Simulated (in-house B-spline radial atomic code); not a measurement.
Ionising Th VI (Th5+) with different functionals

Computed with a radial B-spline atomic code at the basis-set limit: scalar-relativistic (spin-free X2C) Hamiltonian, Fermi nucleus of rms radius 5.7848 fm, spin-polarised at highest spin, spherical fractional occupations for the functionals, the average over the highest-spin determinants for Hartree-Fock. The ionisation energy is the difference of two self-consistent energies, [Xe] 4f14 5d10 6s2 6p5 → [Xe] 4f14 5d10 6s2 6p4, without Breit or QED terms; ε is the level of the shell that loses the electron (its least bound occupied spin orbital). There is no spin-orbit coupling in this Hamiltonian.

Hybrids are left out here: with spherical fractional occupations of an open shell their exact exchange keeps a self-interaction that integer-occupation calculations don't have.

```tsv
method	rung	ΔSCF (eV)	-ε(6p) (eV)
Hartree-Fock	Hartree-Fock	71.49	71.95
LDA VWN5	LDA	73.16	67.16
LDA PW92	LDA	73.16	67.16
LDA exchange-only	LDA	71.36	65.45
PBE	GGA	72.70	66.79
PBEsol	GGA	?	?
BLYP	GGA	?	?
RPBE	GGA	72.58	66.71
PW91	GGA	72.81	66.89
BP86	GGA	72.89	66.95
AM05	GGA	72.80	66.88
OLYP	GGA	72.61	66.80
TPSS	meta-GGA	72.68	66.82
SCAN	meta-GGA	72.75	67.07
r2SCAN	meta-GGA	72.74	67.03
revTPSS	meta-GGA	72.68	66.86
```

(1) What does PBEsol give?

(2) What does BLYP give?

(3) How do they compare with the NIST value?

Answers

(1) ΔSCF 72.79 eV, and -ε(6p) = 66.87 eV.

(2) ΔSCF 72.59 eV, and -ε(6p) = 66.62 eV.

(3) NIST lists 69 eV ± 2 (tabulated theory, ground level to ground level). Errors run from +2.26 to +4.06 eV. The correlated functionals all miss on the same side by more than they spread, so the cause is common to them (spin-orbit coupling, Breit-QED terms, multiplet and fine-structure energies, or a listed next ion that isn't the cheapest removal here) and closeness doesn't rank the functionals. Hartree-Fock also lacks correlation.

Cost: 16 timed runs behind this took 0.29 to 0.56 s of wall time each (median 0.33 s), on one thread (processor not recorded).
